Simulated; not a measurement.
Question: Th IV, 87 electrons, occupied as [Xe] 4f14 5d10 5f1 6p6 6f2 (not the ground configuration). Calculated with a radial shooting solver on a logarithmic mesh with Libxc functionals: Dirac Kohn-Sham, PBE, spin-unpolarised, spherical densities, finite nucleus; open shells fill j = l - 1/2 first; Fermi nuclear charge, rms radius 5.7848 fm. Some entries of the table are withheld. Estimate them.

| orbital | occ. | eigenvalue (eV) | <1/r> (bohr^-1) |
|---|---|---|---|
| 1s1/2 | 2 | -109699.8 | (1) |
| 2s1/2 | 2 | -20349.89 | 29.66 |
| 2p1/2 | 2 | -19628.02 | 29.63 |
| 2p3/2 | 4 | -16195.34 | 22.22 |
| 3s1/2 | 2 | -5124.696 | (2) |
| 3p1/2 | 2 | -4792.669 | 10.73 |
| 3p3/2 | 4 | -4006.482 | 8.776 |
| 3d3/2 | 4 | -3469.658 | 8.679 |
| 3d5/2 | 6 | -3308.278 | 8.275 |
| 4s1/2 | 2 | -1313.534 | 4.631 |
| 4p1/2 | 2 | -1164.188 | 4.524 |
| 4p3/2 | 4 | -961.5768 | 3.851 |
| 4d3/2 | 4 | (3) | 3.668 |
| 4d5/2 | 6 | (4) | 3.526 |
| 4f5/2 | 6 | -367.1231 | 3.249 |
| 4f7/2 | 8 | -357.5648 | 3.195 |
| 5s1/2 | 2 | (5) | 2.035 |
| 5p1/2 | 2 | -258.1835 | (6) |
| 5p3/2 | 4 | -211.7594 | (7) |
| 5d3/2 | 4 | -127.9792 | 1.455 |
| 5d5/2 | 6 | -121.1192 | 1.404 |
| 6p1/2 | 2 | -60.4382 | 0.7963 |
| 6p3/2 | 4 | -51.6250 | 0.7062 |
| 5f5/2 | 1 | -35.9451 | 0.9243 |
| 5f7/2 | 0 | -35.1700 | 0.9077 |
| 6f5/2 | 2 | -12.5729 | 0.2979 |
| 6f7/2 | 0 | -12.4811 | 0.2956 |

Answer: 
(1) 1s1/2 <1/r> (bohr^-1): 117.8
(2) 3s1/2 <1/r> (bohr^-1): 10.82
(3) 4d3/2 eigenvalue (eV): -720.6422
(4) 4d5/2 eigenvalue (eV): -683.1501
(5) 5s1/2 eigenvalue (eV): -315.1537
(6) 5p1/2 <1/r> (bohr^-1): 1.924
(7) 5p3/2 <1/r> (bohr^-1): 1.678

Time and hardware: the run behind this took 0.19 s (wall time) on one thread of AMD EPYC 7R43. The host was shared with other jobs.
